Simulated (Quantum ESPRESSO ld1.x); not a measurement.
The neon ion Ne2+, 8 electrons, occupied as [He] 2s2 2p4. All-electron calculation, Dirac Kohn-Sham, LDA (Slater exchange, Perdew-Zunger correlation), spin-unpolarised, spherical densities, point nucleus; open shells are shared between the two j in proportion to 2j + 1; speed of light set to 1370.36 atomic units (10 times the physical value, a model run). Program: ld1.x of Quantum ESPRESSO 7.5.

Normalised radial functions P(r) = r R(r) (large component), r in bohr:

```
   r/bohr * 1s1/2, o 2s1/2, + 2p1/2 (the largest magnitude, 2.25, reaches the edge; | marks zero, & curves that meet)
 0.008308                             +o    *
  0.01023                             + o    *
  0.01249                             + o     *
  0.01538                             + o       *
  0.01879                             +  o       *
  0.02295                             +  o         *
  0.02825                             +   o          *
  0.03451                             +   o             *
  0.04249                             |+   o              *
  0.05189                             |+    o               *
  0.06338                             |+    o                  *
  0.07804                             | +   o                   *
  0.09531                             | +   o                    *
   0.1174                             |  + o                     *
   0.1433                             |   &                     *
   0.1751                             |  o +                 *
   0.2155                             o      +           *
   0.2633                          o  |        +     *
   0.3241                       o     |         +*
   0.3959                    o        |      *   +
   0.4836                 o           |   *       +
   0.5954                o            | *          +
   0.7272                o            |*          +
   0.8953                 o           *          +
    1.094                   o         *        +
    1.336                      o      *      +
    1.644                         o   *   +
    2.009                           o *  +
    2.473                            o*+
     3.02                             &
```

1s1/2: eigenvalue -875.25 eV, 0 radial nodes, <r> = 0.159 bohr, 90 % of the charge inside 0.284 bohr. 2s1/2: eigenvalue -77.544 eV, 1 radial node at r = 0.218 bohr, <r> = 0.834 bohr, 90 % of the charge inside 1.32 bohr. 2p1/2: eigenvalue -54.945 eV, 0 radial nodes, <r> = 0.812 bohr, 90 % of the charge inside 1.37 bohr.

The calculation behind this took 0.6 s of wall time on one thread of Intel Xeon at 2.6 GHz. The host was shared with other jobs, which can slow a run.
